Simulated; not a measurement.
`C[SiH2]C1CC1` + `OB(O)S` → `COB(O)S` + `[SiH3]C1CC1`  (substitution at a C–Si bond)

Calculated with an electronic-structure code (gas phase, PBE0-D4/def2-TZVP geometries, no zero-point term in ΔE). CBS: MP2 limit from def2 TZ/QZ plus the TZ coupled-cluster correction, frozen cores. This one scheme is used for every species. Functionals use def2-TZVPP. Each species was taken in one conformer, which may not be the lowest.

(1) Is it downhill or uphill in electronic energy at CCSD(T)/CBS, and by how much? (Best estimate.)

(2) What do these levels give: ωB97M-V, r2SCAN, PBE0, MP2/def2-TZVPP, CCSD(T)/def2-TZVPP, SCS-MP2/def2-QZVPP? (An estimate is asked.)

Largest T1 diagnostic among the species: 0.012.

Answers

(1) The calculation gave: Uphill: ΔE = +89.8 kJ/mol.

(2) Computed: ωB97M-V 88.5, r2SCAN 88.8, PBE0 88.7, MP2/def2-TZVPP 92.5, CCSD(T)/def2-TZVPP 86.3, SCS-MP2/def2-QZVPP 87.7 kJ/mol.

In def2-TZVPP, CCSD(T) changes the Hartree–Fock value by +9.3 kJ/mol (the triples alone add +0.2 kJ/mol) and MP2 changes it by +15.4 kJ/mol.

Wall-clock times of runs on species here: PBE0-D4/def2-TZVP vibrational analysis (2 runs), 88 s to 3.2 min each. They ran on 2 threads of AMD EPYC 7B13 (where recorded). Some shared hosts; development build.
